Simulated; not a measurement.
Reactions of ClGeH5OSi, SMILES `Cl[SiH2][O][GeH3]`.

Calculated with an electronic-structure code (gas phase, PBE0-D4/def2-TZVP geometries, no zero-point term in ΔE). CBS: MP2 limit from def2 TZ/QZ plus the TZ coupled-cluster correction, frozen cores. Elements past krypton have def2 core potentials. For Br, Ge, In, Se, V outer-core shells are correlated without core-valence functions, which leaves a few kJ/mol of doubt a bond. Scalar relativity is left out up to krypton. Each species was taken in one conformer, which may not be the lowest.

**Question.** Order these by ΔE at CCSD(T)/CBS, lowest first. (An estimate is asked.)
A. `Cl[SiH2][O][GeH3]` + `CCCNC` → `CN[CH2][GeH3]` + `CCO[SiH2]Cl`
B. `Cl[SiH2][O][GeH3]` + `FB[SiH2][SiH3]` → `F[SiH2][O][GeH3]` + `[SiH3][SiH2]BCl`
C. `Cl[SiH2][O][GeH3]` + `[OH][In]([Cl])[Br]` → `Cl[SiH2][O][GeH2][Cl]` + `[OH][InH][Br]`
D. `Cl[SiH2][O][GeH3]` + `[CH3][GeH2][SiH2]Cl` → `[CH3][GeH2][GeH3]` + `Cl[SiH2]O[SiH2]Cl`
E. `Cl[SiH2][O][GeH3]` + `[NH]=[V]([NH2])([Cl])[Cl]` → `N[SiH2][O][GeH3]` + `[NH]=[V]([Cl])([Cl])[Cl]`
F. `Cl[SiH2][O][GeH3]` + `OC(F)=[Se]` → `O[SiH2][O][GeH3]` + `FC(Cl)=[Se]`
G. `Cl[SiH2][O][GeH3]` + `CC(F)(Cl)Cl` → `C[SiH2][O][GeH3]` + `FC(Cl)(Cl)Cl`

**Answer.** D (-1.01 eV), B (-0.08 eV), E (+0.11 eV), C (+0.27 eV), F (+0.55 eV), A (+1.07 eV), G (+1.85 eV).

Largest T1 diagnostic: 0.030, for `[NH]=[V]([NH2])([Cl])[Cl]`, so its coupled-cluster energy is less sure.

Wall times of runs on species here (4 to 16 atoms): PBE0-D4/def2-TZVP relaxation (22 runs), 10 s to 5.7 min each; PBE0-D4/def2-TZVP vibrational analysis (17 runs), 33 s to 7.6 min each. They ran on 2 to 4 threads of various Arm Neoverse and Intel Xeon processors (where recorded). Some hosts were shared, and the program was a development build.
